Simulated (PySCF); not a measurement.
**What settings do to a single point of [Yb(H2O)3]2+**

The sound run of [Yb(H2O)3]2+ (singlet in the valence; each metal's 4f electrons, 14 of them, lie in its core potential, out of spins and levels) uses PySCF 2.14.0, RKS BP86, Yb lcecp-0-SVP with ECP60, O def2-SVP, H def2-SVP; non-relativistic Hamiltonian with scalar-relativistic core potentials where named; density fitting; no spin-orbit coupling, grid (50, 194), threshold 1e-8 Eh and 55 cycles, at the relaxed geometry:

```xyz
10

Yb    0.0000    0.0000    0.0000
O     2.4074    0.0000    0.0000
H     3.0173    0.5981    0.4901
H     3.0173   -0.5982   -0.4901
O    -1.2037    2.0849    0.0000
H    -2.0267    2.3140    0.4901
H    -0.9906    2.9122   -0.4901
O    -1.2037   -2.0848    0.0000
H    -0.9906   -2.9121    0.4901
H    -2.0267   -2.3139   -0.4901
```

There Yb1 has a Mulliken charge of 1.30 e and the dipole about the centre of mass is 0.00 D. Each run below changes one thing and starts from free metal ions and neutral atoms unless it says otherwise; with 55 cycles, smearing, a level shift and second-order steps follow where DIIS fails, and their cycles count. Energy shifts count from the sound run. On f atoms grids over 110 angular points are at least (60, 302).

| change | outcome | cycles | energy shift (eV) | largest force component (eV/Å) | charge on Yb1 (e) | dipole about the centre of mass (D) |
| --- | --- | --- | --- | --- | --- | --- |
| threshold 0.0001 | converged | 5 | 0.0001 | 0.01 | 1.30 | 0.00 |
| grid (15, 26) | converged | 8 | 0.61 | 9.08 | 1.32 | 0.02 |

(1) One further run converged with energy shift (eV) 0.43, largest force component (eV/Å) 1.74, charge on Yb1 (e) 1.33, dipole about the centre of mass (D) 0.00. Which change was it?
A. start from a density of up to 30 smeared cycles (not counted)
B. spin (2S) set to 3, limit 83 cycles
C. all coordinates × 1.05

(2) And the other changes listed?

Unsound on purpose, so not properties of the compound: grid (15, 26).

Forces carry noise of the integration grid, about 0.01 to 0.03 eV/Å.

A frequency check found unstable modes (1, the lowest at -18 cm⁻¹), so the relaxed geometry is a saddle point, or these are noise. An lcecp potential fixes the number of 4f electrons, so in runs with it no electron can move into or out of that shell.

## Answers

(1) C.

(2) 
| change | outcome | cycles | energy shift (eV) | largest force component (eV/Å) | charge on Yb1 (e) | dipole about the centre of mass (D) |
| --- | --- | --- | --- | --- | --- | --- |
| spin (2S) set to 3, limit 83 cycles | refused | – | – | – | – | – |
| start from a density of up to 30 smeared cycles (not counted) | converged | 6 | 0.0000 | 0.00 | 1.30 | 0.00 |

Run times: 6 of the runs behind this (PySCF; inputs of 10 atoms) needed 2.7 to 81 s of wall time each (median 4 s), on 2 threads of Arm Neoverse V2. The hosts were shared with other jobs, which can slow a run.
